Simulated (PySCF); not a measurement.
## B3LYP on At⁺ (astatine, charge +1)

Configuration: [Xe] 4f14 5d10 6s1 6p5, high-spin 3P determinant (an excited configuration). Calculation: PySCF 2.14, in cc-pVQZ-DK3; the spin-free X2C one-electron Hamiltonian (Gaussian nucleus).

| Quantity | Value |
| --- | --- |
| Total energy | -22870.24 hartree |
| One-electron energy | -31182.54 hartree |
| Hartree (Coulomb) energy | 8734.21 hartree |
| Exchange-correlation energy | -421.90 hartree |
| ⟨S²⟩ | 2.0040 |
| ⟨L²⟩ | 2.017 |
| Sum of ⟨r⟩ | 48.56 bohr |
| Sum of ⟨r²⟩ | 65.60 bohr² |
| Traceless quadrupole moment −½Σ⟨3z² − r²⟩ along its main axis | 2.38 e·bohr² |
| Langevin diamagnetic susceptibility | -52.0 ×10⁻⁶ cm³/mol |
| Time after the integrals | about 9 core-seconds |

| shell | electrons | mean orbital energy (eV) | spread (eV) | rms radius, mean of both spins (bohr) |
| --- | --- | --- | --- | --- |
| 1s α | 1 | -95612.0 | 0 | 0.0173 |
| 1s β | 1 | -95611.9 | 0 | 0.0173 |
| 2s α | 1 | -17375.2 | 0 | 0.0695 |
| 2s β | 1 | -17375.1 | 0 | 0.0695 |
| 2p α | 3 | -14874.9 | 0.059 | 0.0644 |
| 2p β | 3 | -14874.8 | 0.022 | 0.0644 |
| 3s α | 1 | -4263.9 | 0 | 0.177 |
| 3s β | 1 | -4263.8 | 0 | 0.177 |
| 3p α | 3 | -3548.1 | 0.127 | 0.181 |
| 3p β | 3 | -3548.0 | 0.085 | 0.181 |
| 3d α | 5 | -2809.5 | 0.111 | 0.165 |
| 3d β | 5 | -2809.4 | 0.088 | 0.165 |
| 4s α | 1 | -1020.5 | 0 | 0.386 |
| 4s β | 1 | -1020.4 | 0 | 0.386 |
| 4p α | 3 | -783.62 | 0.267 | 0.413 |
| 4p β | 3 | -783.52 | 0.199 | 0.413 |
| 4d α | 5 | -507.86 | 0.265 | 0.436 |
| 4d β | 5 | -507.78 | 0.221 | 0.436 |
| 4f α | 7 | -210.82 | 0.286 | 0.454 |
| 4f β | 7 | -210.74 | 0.241 | 0.454 |
| 5s α | 1 | -202.00 | 0 | 0.838 |
| 5s β | 1 | -201.70 | 0 | 0.838 |
| 5p α | 3 | -132.64 | 0.571 | 0.948 |
| 5p β | 3 | -132.38 | 0.389 | 0.948 |
| 5d α | 5 | -52.433 | 0.691 | 1.20 |
| 5d β | 5 | -51.965 | 0.441 | 1.20 |
| 6s α | 1 | -31.062 | 0 | 2.03 |
| 6p α | 3 | -16.766 | 1.076 | 2.60 |
| 6p β | 2 | -15.236 | 0 | 2.60 |

Spin-orbit coupling, absent here, splits the open shell strongly.

Densities and radii are taken from the X2C orbitals without a picture-change correction, which distorts them close to the nucleus.
